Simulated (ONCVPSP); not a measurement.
# Building the ONCV potential for Ag (Z = 47) (PBE, scalar-relativistic).

silver (Ag), optimised norm-conserving Vanderbilt (ONCV), made with ONCVPSP 4.0.1 (PBE, scalar-relativistic). Core [Ar] 3d10 4s2, reference 4p6 4d10 5s1. Waves: 5s: rc 2.05 bohr, ncon 4, nbas 9, qcut 2.8 1/bohr, 3 projectors, debl 3.4 Ha; 4p: rc 0.45 bohr, ncon 4, nbas 7, qcut 17.4 1/bohr, 2 projectors, debl 0.7 Ha; 4d: rc 1.10 bohr, ncon 4, nbas 7, qcut 7.3 1/bohr, 2 projectors, debl 2.3 Ha. Local part: polynomial inside 0.45 bohr (lpopt 5, dvloc0 0 Ha). Core correction: Teter function, fcfact 4.25, rcfact 1.3.

All-electron outer shells of the reference configuration (PBE, scalar-relativistic, ld1.x):

```
shell  level (eV)  outermost node (bohr)  outermost maximum (bohr)
   4s      -95.05                   0.44                      0.82
   4p      -58.57                   0.44                      0.87
   4d       -7.44                   0.43                      1.04
   5s       -4.40                   1.11                      2.49
```

Task: Does this generation succeed?

Result: No. ONCVPSP 4.0.1 stopped with "ERROR pspot: first pseudo wave function has node, program will stop": the optimised pseudo-wave of the first projector has a node, so the radial equation cannot be inverted for a potential. It happened in the p channel.

Run time: the ONCVPSP run behind this lasted 2.4 s of wall time on one thread (processor not recorded).
